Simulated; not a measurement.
Consider the substitution at a C–Si bond: `BN[SiH2]C=C` + `OCc1ccccc1` → `C=COCc1ccccc1` + `BN[SiH3]`.

Program: an electronic-structure code. Geometries: PBE0-D4/def2-TZVP. ΔE: electronic, gas phase. CBS: MP2 limit from def2 TZ/QZ plus the TZ coupled-cluster correction, frozen cores. Each species was taken in one conformer, which may not be the lowest.

```json
{"species": "`BN[SiH2]C=C`", "SCS-MP2/def2-QZVPP energy (Eh)": "-449.41906"}
{"species": "`OCc1ccccc1`", "SCS-MP2/def2-QZVPP energy (Eh)": "-346.16563"}
{"species": "`C=COCc1ccccc1`", "SCS-MP2/def2-QZVPP energy (Eh)": "-423.39725"}
{"species": "`BN[SiH3]`", "SCS-MP2/def2-QZVPP energy (Eh)": "-372.16403"}
```

Task: Work out ΔE.

Result: ΔE = (-423.39725) + (-372.16403) − (-449.41906) − (-346.16563) = 0.02341 Eh = +61.5 kJ/mol. CCSD(T)/CBS gives +63.2 kJ/mol.

Largest T1 diagnostic among the species: 0.012.

From PBE to PBE0 (25 % exact exchange), in def2-TZVPP and without D4, ΔE moves by +5.2 kJ/mol. In def2-TZVPP, CCSD(T) changes the Hartree–Fock value by +5.4 kJ/mol (the triples alone add −0.8 kJ/mol) and MP2 changes it by +8.6 kJ/mol.

Wall times of runs on species here: PBE0-D4/def2-TZVP vibrational analysis (3 runs), 32 s to 9 min each. They ran on 2 to 4 threads of AMD EPYC 7R13 or Arm Neoverse V2 (where recorded), plus one NVIDIA H100 GPU for one of the runs. Some shared hosts and GPUs; development build.
